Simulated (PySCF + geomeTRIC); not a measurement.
The multiplicity is imposed and other spin states were not computed.

All values below come from TPSS-D3(BJ)/def2-SVP in PySCF + geomeTRIC. fastk is a local helper that only speeds up exchange builds. No frequencies were computed at this level.

```python
import json, numpy as np
from pyscf import gto, dft
from fastk import lowrank_exchange
atoms = """
Os    -0.000215     0.000169    -0.000395
N      1.081802    -1.850977    -0.442598
H      0.497996    -2.588133    -0.830911
H      1.563247    -2.243591     0.363278
H      1.771353    -1.575431    -1.144720
N      1.420066     0.447371     1.604552
H      2.322133    -0.009338     1.490276
H      0.968911     0.084938     2.446837
H      1.601564     1.440794     1.728346
N     -1.083012     1.851140     0.445155
H     -1.572121     2.241139    -0.357284
H     -0.499107     2.590761     0.828603
H     -1.766713     1.573343     1.152210
N     -1.419086    -0.446992    -1.607107
H     -1.600640    -1.440261    -1.731947
H     -0.965169    -0.084264    -2.447838
H     -2.321191     0.010129    -1.495101
Cl    -1.343584    -0.978838     1.700812
Cl     1.343786     0.978161    -1.702111
"""
def scf(charge, spin, dm0=None):
    mol = gto.M(atom=atoms, basis='def2-svp', ecp={'Os': 'def2-svp'}, charge=charge, spin=spin, verbose=3, max_memory=5040)
    mf = dft.KS(mol, xc='tpss').density_fit(auxbasis="def2-universal-jkfit")
    mf.disp = 'd3bj'
    mf.grids.level = 3
    mf.conv_tol = 1e-8
    mf.max_cycle = 120
    mf.level_shift = 0.25
    mf.kernel(dm0)
    if not mf.converged:
        mf = mf.newton().run(mf.mo_coeff, mf.mo_occ).undo_soscf()
    return mf
mf = scf(0, 0)
from pyscf.geomopt.geometric_solver import kernel as optimize
path = []
done, mol = optimize(mf, maxsteps=120, assert_convergence=False, callback=lambda env: path.append((env["energy"], bool(env["g_scanner"].converged))))
res = dict(converged=bool(done and path[-1][1]), energy=path[-1][0], path=[e for e, c in path], xyz=mol.atom_coords(unit="Angstrom").tolist(), nao=mol.nao)
json.dump(res, open("result.json", "w"))
```

Output:

```
converged SCF energy = -1237.12165159197
Geometry optimization cycle 1
converged SCF energy = -1237.12165158274
cycle 1: E = -1237.12165158  dE = -1237.12  norm(grad) = 0.0625667
Geometry optimization cycle 2
converged SCF energy = -1237.12897368113
cycle 2: E = -1237.12897368  dE = -0.0073221  norm(grad) = 0.0172892
Geometry optimization cycle 3
converged SCF energy = -1237.12984021166
cycle 3: E = -1237.12984021  dE = -0.000866531  norm(grad) = 0.00602156
Geometry optimization cycle 4
converged SCF energy = -1237.13001629534
cycle 4: E = -1237.1300163  dE = -0.000176084  norm(grad) = 0.00231062
Geometry optimization cycle 5
converged SCF energy = -1237.13007564324
cycle 5: E = -1237.13007564  dE = -5.93479e-05  norm(grad) = 0.0021238
Geometry optimization cycle 6
converged SCF energy = -1237.13012196713
cycle 6: E = -1237.13012197  dE = -4.63239e-05  norm(grad) = 0.00231338
Geometry optimization cycle 7
converged SCF energy = -1237.13016731522
cycle 7: E = -1237.13016732  dE = -4.53481e-05  norm(grad) = 0.00245992
Geometry optimization cycle 8
converged SCF energy = -1237.13021604722
cycle 8: E = -1237.13021605  dE = -4.8732e-05  norm(grad) = 0.00302349
Geometry optimization cycle 9
converged SCF energy = -1237.13026608801
cycle 9: E = -1237.13026609  dE = -5.00408e-05  norm(grad) = 0.00294413
Geometry optimization cycle 10
converged SCF energy = -1237.13030729182
cycle 10: E = -1237.13030729  dE = -4.12038e-05  norm(grad) = 0.00245165
Geometry optimization cycle 11
converged SCF energy = -1237.1303278325
cycle 11: E = -1237.13032783  dE = -2.05407e-05  norm(grad) = 0.0013437
Geometry optimization cycle 12
converged SCF energy = -1237.13033437577
cycle 12: E = -1237.13033438  dE = -6.54327e-06  norm(grad) = 0.000636091
Geometry optimization cycle 13
converged SCF energy = -1237.1303362058
cycle 13: E = -1237.13033621  dE = -1.83003e-06  norm(grad) = 0.00041058
Geometry optimization cycle 14
converged SCF energy = -1237.13033672137
cycle 14: E = -1237.13033672  dE = -5.15573e-07  norm(grad) = 0.000285013
Geometry optimization cycle 15
converged SCF energy = -1237.13033695885
cycle 15: E = -1237.13033696  dE = -2.37477e-07  norm(grad) = 0.000212209
Geometry optimization cycle 16
converged SCF energy = -1237.13033693748
cycle 16: E = -1237.13033694  dE = 2.13686e-08  norm(grad) = 0.00018141
Geometry optimization cycle 17
converged SCF energy = -1237.13033692443
cycle 17: E = -1237.13033692  dE = 1.30528e-08  norm(grad) = 0.000144539
<class 'geometric.internal.Distance'> : 18
<class 'geometric.internal.Angle'> : 27
<class 'geometric.internal.LinearAngle'> : 6
<class 'geometric.internal.OutOfPlane'> : 12
<class 'geometric.internal.Dihedral'> : 66
<class 'geometric.internal.TranslationX'> : 1
<class 'geometric.internal.TranslationY'> : 1
<class 'geometric.internal.TranslationZ'> : 1
<class 'geometric.internal.RotationA'> : 1
<class 'geometric.internal.RotationB'> : 1
<class 'geometric.internal.RotationC'> : 1
Step    0 : Gradient = 1.435e-02/2.484e-02 (rms/max) Energy = -1237.1216515827
Step    1 : Displace = 8.719e-02/2.043e-01 (rms/max) Trust = 1.000e-01 (=) Grad = 3.966e-03/6.523e-03 (rms/max) E (change) = -1237.1289736811 (-7.322e-03) Quality = 1.050
Step    2 : Displace = 3.103e-02/5.358e-02 (rms/max) Trust = 1.414e-01 (+) Grad = 1.381e-03/2.826e-03 (rms/max) E (change) = -1237.1298402117 (-8.665e-04) Quality = 1.136
Step    3 : Displace = 1.126e-02/1.765e-02 (rms/max) Trust = 2.000e-01 (+) Grad = 5.301e-04/8.712e-04 (rms/max) E (change) = -1237.1300162953 (-1.761e-04) Quality = 1.285
Step    4 : Displace = 8.316e-03/1.560e-02 (rms/max) Trust = 2.828e-01 (+) Grad = 4.872e-04/9.974e-04 (rms/max) E (change) = -1237.1300756432 (-5.935e-05) Quality = 1.345
Step    5 : Displace = 1.065e-02/2.167e-02 (rms/max) Trust = 3.000e-01 (+) Grad = 5.307e-04/9.860e-04 (rms/max) E (change) = -1237.1301219671 (-4.632e-05) Quality = 1.349
Step    6 : Displace = 1.496e-02/2.975e-02 (rms/max) Trust = 3.000e-01 (=) Grad = 5.643e-04/1.013e-03 (rms/max) E (change) = -1237.1301673152 (-4.535e-05) Quality = 1.250
Step    7 : Displace = 1.943e-02/3.740e-02 (rms/max) Trust = 3.000e-01 (=) Grad = 6.936e-04/1.401e-03 (rms/max) E (change) = -1237.1302160472 (-4.873e-05) Quality = 1.284
Step    8 : Displace = 1.984e-02/3.699e-02 (rms/max) Trust = 3.000e-01 (=) Grad = 6.754e-04/1.592e-03 (rms/max) E (change) = -1237.1302660880 (-5.004e-05) Quality = 1.306
Step    9 : Displace = 1.672e-02/2.880e-02 (rms/max) Trust = 3.000e-01 (=) Grad = 5.624e-04/1.353e-03 (rms/max) E (change) = -1237.1303072918 (-4.120e-05) Quality = 1.274
Step   10 : Displace = 8.555e-03/1.470e-02 (rms/max) Trust = 3.000e-01 (=) Grad = 3.083e-04/6.526e-04 (rms/max) E (change) = -1237.1303278325 (-2.054e-05) Quality = 1.179
Step   11 : Displace = 3.660e-03/6.120e-03 (rms/max) Trust = 3.000e-01 (=) Grad = 1.459e-04/3.706e-04 (rms/max) E (change) = -1237.1303343758 (-6.543e-06) Quality = 1.017
Step   12 : Displace = 1.868e-03/3.246e-03 (rms/max) Trust = 3.000e-01 (=) Grad = 9.419e-05/2.069e-04 (rms/max) E (change) = -1237.1303362058 (-1.830e-06) Quality = 0.994
Step   13 : Displace = 1.518e-03/2.911e-03 (rms/max) Trust = 3.000e-01 (=) Grad = 6.539e-05/1.247e-04 (rms/max) E (change) = -1237.1303367214 (-5.156e-07) Quality = 0.662
Step   14 : Displace = 1.629e-03/3.112e-03 (rms/max) Trust = 3.000e-01 (=) Grad = 4.868e-05/9.567e-05 (rms/max) E (change) = -1237.1303369588 (-2.375e-07) Quality = 0.416
Step   15 : Displace = 1.272e-03/2.253e-03 (rms/max) Trust = 3.000e-01 (=) Grad = 4.162e-05/7.814e-05 (rms/max) E (change) = -1237.1303369375 (+2.137e-08) Quality = -0.060
Step   16 : Displace = 5.980e-04/1.044e-03 (rms/max) Trust = 6.362e-04 (-) Grad = 3.316e-05/6.536e-05 (rms/max) E (change) = -1237.1303369244 (+1.305e-08) Quality = -0.053
Converged! =D
```

Cost: very roughly 27 core-minutes.
